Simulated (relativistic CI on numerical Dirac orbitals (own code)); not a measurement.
# Line list: Electric-dipole lines, Hs⁸⁶⁺

These numbers are calculated, not measured: Dirac-Coulomb-Breit CI, separate exchange-only KLI orbitals for each configuration, model QED, unscaled Slater integrals (own radial code, finite nucleus).

Configuration list (outside the closed core [Ne]): 3s²3p⁶3d⁴, 3s²3p⁵3d⁵, 3s²3p⁴3d⁶, 3s3p⁶3d⁵, 3p⁶3d⁶, 3s3p⁵3d⁶, 3s²3p⁶3d³4s, 3s²3p⁶3d³4p, 3s²3p⁶3d³4d, 3s²3p⁵3d⁴4s, 3s²3p⁶3d³4f, 3s²3p⁶3d²4s², 3s²3p⁶3d²4s4p, 3s²3p⁶3d²4s4d, 3s²3p⁶3d³5s, 3s²3p⁶3d²4p². Levels of other configurations are missing.

```
λ vac (Å)                Lower                 Upper   A (s⁻¹)        gf  Branching (%)
   12.195   3s²3p⁶3d⁴ ³G4 [14]  3s²3p⁵3d⁵ ³G°3 [132]  5.49e+12  8.57e-01           53.7
   12.215    3s²3p⁶3d⁴ ³H4 [8]  3s²3p⁵3d⁵ ³G°3 [122]  5.40e+12  8.45e-01           60.9
   12.231    3s²3p⁶3d⁴ ⁵D3 [9]  3s²3p⁵3d⁵ ³F°2 [124]  3.30e+12  3.70e-01           43.7
   12.253   3s²3p⁶3d⁴ ³F4 [17]  3s²3p⁵3d⁵ ³D°3 [139]  9.37e+12  1.48e+00           93.6
   12.257   3s²3p⁶3d⁴ ⁵D3 [25]  3s²3p⁵3d⁵ ³D°2 [177]  6.71e+12  7.56e-01           64.6
   12.258   3s²3p⁶3d⁴ ⁵D4 [24]  3s²3p⁵3d⁵ ³G°3 [175]  7.44e+12  1.17e+00           72.2
   12.260   3s²3p⁶3d⁴ ¹I6 [11]  3s²3p⁵3d⁵ ¹H°5 [125]  8.33e+12  2.06e+00           90.6
   12.261    3s²3p⁶3d⁴ ⁵D2 [6]  3s²3p⁵3d⁵ ⁵P°1 [116]  8.99e+12  6.08e-01           83.4
   12.274    3s²3p⁶3d⁴ ¹D2 [4]   3s²3p⁵3d⁵ ³D°1 [68]  9.30e+12  6.30e-01           95.4
   12.290   3s²3p⁶3d⁴ ³H6 [26]  3s²3p⁵3d⁵ ³G°5 [178]  9.56e+12  2.38e+00           89.3
   12.297    3s²3p⁶3d⁴ ³F3 [5]   3s²3p⁵3d⁵ ³D°2 [69]  8.74e+12  9.90e-01           95.3
   12.313    3s²3p⁶3d⁴ ¹G4 [3]   3s²3p⁵3d⁵ ¹G°4 [64]  9.24e+12  1.89e+00           89.6
   12.314  3s²3p⁵3d⁵ ³F°4 [19]   3s²3p⁴3d⁶ ³F4 [143]  5.85e+12  1.20e+00           64.5
   12.314    3s²3p⁶3d⁴ ⁵D1 [2]   3s²3p⁵3d⁵ ³D°1 [60]  9.53e+12  6.50e-01           98.3
   12.326    3s²3p⁶3d⁴ ⁵D3 [9]  3s²3p⁵3d⁵ ³F°2 [119]  4.56e+12  5.19e-01           66.5
   12.334   3s²3p⁶3d⁴ ³H5 [10]  3s²3p⁵3d⁵ ³G°4 [120]  7.52e+12  1.54e+00           81.4
   12.346    3s²3p⁶3d⁴ ¹G4 [3]   3s²3p⁵3d⁵ ³F°3 [63]  6.98e+12  1.12e+00           78.0
   12.371    3s²3p⁶3d⁴ ³F3 [5]   3s²3p⁵3d⁵ ³F°3 [67]  7.15e+12  1.15e+00           80.4
   12.379   3s²3p⁶3d⁴ ³G5 [27]  3s²3p⁵3d⁵ ³F°4 [176]  6.71e+12  1.39e+00           76.1
   12.402    3s²3p⁶3d⁴ ³P0 [1]   3s²3p⁵3d⁵ ³D°1 [23]  8.46e+12  5.85e-01           99.0
   12.408   3s²3p⁶3d⁴ ³G4 [14]  3s²3p⁵3d⁵ ¹F°3 [126]  3.05e+12  4.92e-01           66.0
   12.429    3s²3p⁶3d⁴ ¹D2 [4]   3s²3p⁵3d⁵ ³D°2 [66]  7.72e+12  8.94e-01           83.2
   12.438  3s²3p⁵3d⁵ ³D°3 [21]   3s²3p⁴3d⁶ ³D3 [146]  6.47e+12  1.05e+00           67.7
   12.455    3s²3p⁶3d⁴ ³H4 [8]  3s²3p⁵3d⁵ ³G°4 [113]  1.63e+12  3.42e-01           28.4
   12.482   3s²3p⁶3d⁴ ¹G4 [32]  3s²3p⁵3d⁵ ³F°3 [193]  6.68e+12  1.09e+00           69.7
   12.513    3s²3p⁶3d⁴ ³H4 [8]  3s²3p⁵3d⁵ ³F°4 [109]  2.01e+12  4.25e-01           47.1
   12.541    3s²3p⁶3d⁴ ³H4 [8]  3s²3p⁵3d⁵ ⁵F°3 [106]  2.48e+12  4.09e-01           35.8
   12.550   3s²3p⁶3d⁴ ³H5 [10]  3s²3p⁵3d⁵ ³H°5 [110]  6.51e+12  1.69e+00           82.5
   12.559   3s²3p⁶3d⁴ ³F4 [17]  3s²3p⁵3d⁵ ³F°4 [134]  6.77e+12  1.44e+00           82.1
   12.572   3s²3p⁶3d⁴ ¹I6 [11]  3s²3p⁵3d⁵ ¹I°6 [112]  7.11e+12  2.19e+00           93.0
   12.607    3s²3p⁶3d⁴ ⁵D3 [9]  3s²3p⁵3d⁵ ⁵F°3 [106]  3.40e+12  5.68e-01           49.1
   12.626    3s²3p⁶3d⁴ ³H4 [8]  3s²3p⁵3d⁵ ³H°4 [104]  2.43e+12  5.22e-01           51.3
   12.645  3s²3p⁵3d⁵ ³D°3 [21]   3s²3p⁴3d⁶ ³F4 [143]  3.02e+12  6.51e-01           33.3
   12.717    3s²3p⁶3d⁴ ¹G4 [3]   3s²3p⁵3d⁵ ³G°5 [56]  1.93e+12  5.15e-01           97.7
   12.739   3s²3p⁶3d⁴ ³G4 [14]  3s²3p⁵3d⁵ ³G°4 [113]  2.75e+12  6.02e-01           47.9
   12.751  3s²3p⁵3d⁵ ³D°1 [23]   3s²3p⁴3d⁶ ³D2 [149]  1.00e+13  1.22e+00           72.2
   12.769   3s²3p⁶3d⁴ ¹G4 [32]  3s²3p⁵3d⁵ ³F°4 [183]  4.08e+12  8.98e-01           61.0
   12.796    3s²3p⁶3d⁴ ³F3 [5]   3s²3p⁵3d⁵ ³G°4 [58]  2.81e+12  6.22e-01           83.0
   12.808   3s²3p⁶3d⁴ ⁵D4 [24]  3s²3p⁵3d⁵ ³G°4 [160]  3.96e+12  8.77e-01           83.2
   12.826   3s²3p⁶3d⁴ ³G5 [27]  3s²3p⁵3d⁵ ³G°5 [166]  4.45e+12  1.21e+00           89.0
   12.869  3s²3p⁵3d⁵ ³F°4 [19]   3s²3p⁴3d⁶ ³G5 [135]  3.74e+12  1.02e+00           95.7
   12.877    3s²3p⁶3d⁴ ¹D2 [4]   3s²3p⁵3d⁵ ¹F°3 [55]  2.29e+12  3.99e-01           70.3
   12.919   3s²3p⁶3d⁴ ³H6 [26]  3s²3p⁵3d⁵ ³H°6 [161]  4.36e+12  1.42e+00           94.3
   13.093    3s²3p⁶3d⁴ ¹G4 [3]   3s²3p⁵3d⁵ ³G°5 [51]  1.37e+12  3.86e-01           97.5
   13.318   3s²3p⁶3d⁴ ¹I6 [11]   3s²3p⁵3d⁵ ³I°7 [86]  1.37e+12  5.46e-01           97.6
```

Terms are leading LS components. Brackets give the number of a level in order of energy, since labels repeat. The list gives strong lines, with weight on those to low levels, without lines whose two gauges differ by over a factor of 2.5, among the lowest 200 of 2424 levels, so that lines to higher ones, which can be the strongest, are missing. Levels whose partners in the same complex of configurations lie outside the list can be far off, and so can their lines. Rates are taken at the computed energies, electric ones in the length gauge.

At this charge energies of transitions that change n are usually good to better than 1 %, and those within a shell (Δn = 0) to a few per cent.

LS names give the leading component of a level, which can be under half, so a name can repeat, a term be missing and a line seem to break the LS rules.

Cost: the run behind this took 1.7 s on one thread (processor not recorded).
